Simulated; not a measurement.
Input (B3LYP-D3(BJ)/def2-TZVP):

Input:
```yaml
crystal:
  periodic: [false, false, false]
  atoms:
    - {symbol: Se, position_ang: [-0.00000000, -0.00000000, -0.04270487]}
    - {symbol: H, position_ang: [0.00000000, 0.00000000, 1.45196548]}
basis:
  gaussian:
    orbitals: def2-TZVP
hamiltonian:
  xc: b3lyp
  dispersion: d3bj
total_charge: 1
magnetization: {spin_polarized: true, initial_magnetization: 2}
phonons: {temperatures: {t_min: 298.15, t_max: 298.15, t_step: 100}}
```

Output:

```
Functional definition: B3LYP
integrals: 0.01 GiB planned
392 factors; integrals over basis functions are off by at most 3.1e-4 eV
mean field: 0.16 GiB planned
mean field evaluation 1: about -65355.7000 eV, gradient 8.6e0 eV
mean field evaluation 2: about -65355.9935 eV, gradient 6.7e0 eV
mean field evaluation 4: about -65356.0867 eV, gradient 1.5e-1 eV
mean field evaluation 8: about -65356.0908 eV, gradient 4.6e-3 eV
mean field -65356.09084378 eV, -2401.7920385594 hartree, gradient 6.4e-5 eV, S^2 2.004135; 0 other end points of the search recorded, 0 dependent functions left out
the calculation of the forces begins
reference -65356.09100585 eV, -2401.7920445152 hartree; 18, 16 occupied and 36, 38 virtual orbitals, 392 factors
these checks for a lower state are left out or cut short: stability, starts, cluster_reference, orbital_swaps, neighbouring_geometries, increment
integrals: 0.01 GiB planned
392 factors; integrals over basis functions are off by at most 3.1e-4 eV
mean field: 0.16 GiB planned
mean field evaluation 16: about -65356.0908 eV, gradient 3.1e-2 eV
mean field -65356.09084378 eV, -2401.7920385594 hartree, gradient 1.0e-6 eV, S^2 2.004135; 0 other end points of the search recorded, 0 dependent functions left out
the calculation of the forces begins
reference -65356.09100585 eV, -2401.7920445152 hartree; 18, 16 occupied and 36, 38 virtual orbitals, 392 factors
these checks for a lower state are left out or cut short: stability, starts, cluster_reference, orbital_swaps, neighbouring_geometries, increment
integrals: 0.01 GiB planned
392 factors; integrals over basis functions are off by at most 3.1e-4 eV
mean field: 0.16 GiB planned
mean field -65356.09084378 eV, -2401.7920385594 hartree, gradient 1.0e-6 eV, S^2 2.004135; 0 other end points of the search recorded, 0 dependent functions left out
the calculation of the forces begins
reference -65356.09100585 eV, -2401.7920445152 hartree; 18, 16 occupied and 36, 38 virtual orbitals, 392 factors
these checks for a lower state are left out or cut short: stability, starts, cluster_reference, orbital_swaps, neighbouring_geometries, increment
integrals: 0.01 GiB planned
392 factors; integrals over basis functions are off by at most 3.1e-4 eV
mean field: 0.16 GiB planned
mean field evaluation 32: about -65356.0908 eV, gradient 5.0e-5 eV
mean field -65356.09084378 eV, -2401.7920385594 hartree, gradient 1.0e-6 eV, S^2 2.004135; 0 other end points of the search recorded, 0 dependent functions left out
the calculation of the forces begins
reference -65356.09100585 eV, -2401.7920445152 hartree; 18, 16 occupied and 36, 38 virtual orbitals, 392 factors
these checks for a lower state are left out or cut short: stability, starts, cluster_reference, orbital_swaps, neighbouring_geometries, increment
integrals: 0.01 GiB planned
392 factors; integrals over basis functions are off by at most 3.1e-4 eV
mean field: 0.16 GiB planned
mean field -65356.09084378 eV, -2401.7920385594 hartree, gradient 1.0e-6 eV, S^2 2.004135; 0 other end points of the search recorded, 0 dependent functions left out
the calculation of the forces begins
reference -65356.09100585 eV, -2401.7920445152 hartree; 18, 16 occupied and 36, 38 virtual orbitals, 392 factors
these checks for a lower state are left out or cut short: stability, starts, cluster_reference, orbital_swaps, neighbouring_geometries, increment
integrals: 0.01 GiB planned
392 factors; integrals over basis functions are off by at most 3.1e-4 eV
mean field: 0.16 GiB planned
mean field -65356.09078264 eV, -2401.7920363124 hartree, gradient 2.7e-6 eV, S^2 2.004121; 0 other end points of the search recorded, 0 dependent functions left out
the calculation of the forces begins
reference -65356.09094470 eV, -2401.7920422684 hartree; 18, 16 occupied and 36, 38 virtual orbitals, 392 factors
these checks for a lower state are left out or cut short: stability, starts, cluster_reference, orbital_swaps, neighbouring_geometries, increment
integrals: 0.01 GiB planned
392 factors; integrals over basis functions are off by at most 3.1e-4 eV
mean field: 0.16 GiB planned
mean field -65356.09078298 eV, -2401.7920363250 hartree, gradient 2.8e-6 eV, S^2 2.004150; 0 other end points of the search recorded, 0 dependent functions left out
the calculation of the forces begins
reference -65356.09094504 eV, -2401.7920422807 hartree; 18, 16 occupied and 36, 38 virtual orbitals, 392 factors
these checks for a lower state are left out or cut short: stability, starts, cluster_reference, orbital_swaps, neighbouring_geometries, increment
integrals: 0.01 GiB planned
392 factors; integrals over basis functions are off by at most 3.1e-4 eV
mean field: 0.16 GiB planned
mean field -65356.09084378 eV, -2401.7920385594 hartree, gradient 1.0e-6 eV, S^2 2.004135; 0 other end points of the search recorded, 0 dependent functions left out
the calculation of the forces begins
reference -65356.09100585 eV, -2401.7920445152 hartree; 18, 16 occupied and 36, 38 virtual orbitals, 392 factors
these checks for a lower state are left out or cut short: stability, starts, cluster_reference, orbital_swaps, neighbouring_geometries, increment
integrals: 0.01 GiB planned
392 factors; integrals over basis functions are off by at most 3.1e-4 eV
mean field: 0.16 GiB planned
mean field evaluation 64: about -65356.0869 eV, gradient 6.1e-2 eV
mean field -65356.09084378 eV, -2401.7920385594 hartree, gradient 1.0e-6 eV, S^2 2.004135; 0 other end points of the search recorded, 0 dependent functions left out
the calculation of the forces begins
reference -65356.09100585 eV, -2401.7920445152 hartree; 18, 16 occupied and 36, 38 virtual orbitals, 392 factors
these checks for a lower state are left out or cut short: stability, starts, cluster_reference, orbital_swaps, neighbouring_geometries, increment
integrals: 0.01 GiB planned
392 factors; integrals over basis functions are off by at most 3.1e-4 eV
mean field: 0.16 GiB planned
mean field -65356.09084378 eV, -2401.7920385594 hartree, gradient 1.0e-6 eV, S^2 2.004135; 0 other end points of the search recorded, 0 dependent functions left out
the calculation of the forces begins
reference -65356.09100585 eV, -2401.7920445152 hartree; 18, 16 occupied and 36, 38 virtual orbitals, 392 factors
these checks for a lower state are left out or cut short: stability, starts, cluster_reference, orbital_swaps, neighbouring_geometries, increment
integrals: 0.01 GiB planned
392 factors; integrals over basis functions are off by at most 3.1e-4 eV
mean field: 0.16 GiB planned
mean field -65356.09084378 eV, -2401.7920385594 hartree, gradient 1.0e-6 eV, S^2 2.004135; 0 other end points of the search recorded, 0 dependent functions left out
the calculation of the forces begins
reference -65356.09100585 eV, -2401.7920445152 hartree; 18, 16 occupied and 36, 38 virtual orbitals, 392 factors
these checks for a lower state are left out or cut short: stability, starts, cluster_reference, orbital_swaps, neighbouring_geometries, increment
integrals: 0.01 GiB planned
392 factors; integrals over basis functions are off by at most 3.1e-4 eV
mean field: 0.16 GiB planned
mean field -65356.09078298 eV, -2401.7920363250 hartree, gradient 2.8e-6 eV, S^2 2.004150; 0 other end points of the search recorded, 0 dependent functions left out
the calculation of the forces begins
reference -65356.09094504 eV, -2401.7920422807 hartree; 18, 16 occupied and 36, 38 virtual orbitals, 392 factors
these checks for a lower state are left out or cut short: stability, starts, cluster_reference, orbital_swaps, neighbouring_geometries, increment
integrals: 0.01 GiB planned
392 factors; integrals over basis functions are off by at most 3.1e-4 eV
mean field: 0.16 GiB planned
mean field evaluation 96: about -65356.0908 eV, gradient 2.6e-6 eV
mean field -65356.09078264 eV, -2401.7920363124 hartree, gradient 2.7e-6 eV, S^2 2.004121; 0 other end points of the search recorded, 0 dependent functions left out
the calculation of the forces begins
reference -65356.09094470 eV, -2401.7920422684 hartree; 18, 16 occupied and 36, 38 virtual orbitals, 392 factors
Total energy: -65356.11116311 eV, -2401.7927852810 hartree
Atom 0 at    -0.000000    -0.000000    -0.042705 Å, force    -0.000000     0.000000    -0.000002 eV/Å
Atom 1 at     0.000000     0.000000     1.451965 Å, force     0.000000     0.000000     0.000002 eV/Å
Dipole moment:     0.000000     0.000000     0.215678 e Å
Vibrations: 2308.85 cm⁻¹, zero-point energy 0.143131 eV
```
